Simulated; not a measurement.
Values are calculated unless marked as measured or tabulated.
Problem. The thorium ion Th52+, configuration [Kr] 4d2. Level of theory: non-relativistic Kohn-Sham, PBE, spin-polarised, spherical densities, point nucleus; open shells are filled with parallel spins first (spin-orbit coupling, left out, can overturn this in heavy ions); relativity is left out, which matters for an element this heavy (a radial shooting solver on a logarithmic mesh with Libxc functionals). Some entries of the table are withheld. Estimate them.

orbital,occ.,eigenvalue (hartree),<1/r> (bohr^-1)
1s up,1,-3626.508,89.44
1s down,1,-3626.505,89.44
2s up,1,-708.2423,21.21
2s down,1,-708.1148,21.21
2p up,3,-688.1495,21.24
2p down,3,-688.0512,21.25
3s up,1,-247.2967,8.479
3s down,1,-247.2217,8.483
3p up,3,-237.8856,8.437
3p down,3,-237.8143,8.439
3d up,5,-220.6637,8.362
3d down,5,-220.5659,8.362
4s up,1,-119.7546,4.294
4s down,1,-119.4755,4.290
4p up,3,(1),4.246
4p down,3,(2),4.242
4d up,2,-107.8736,4.151
4d down,0,-107.5829,4.149

Solution. 
(1) 4p up eigenvalue (hartree): -115.4640
(2) 4p down eigenvalue (hartree): -115.1813

The run behind this needed 0.13 s of wall time on one thread (processor not recorded).
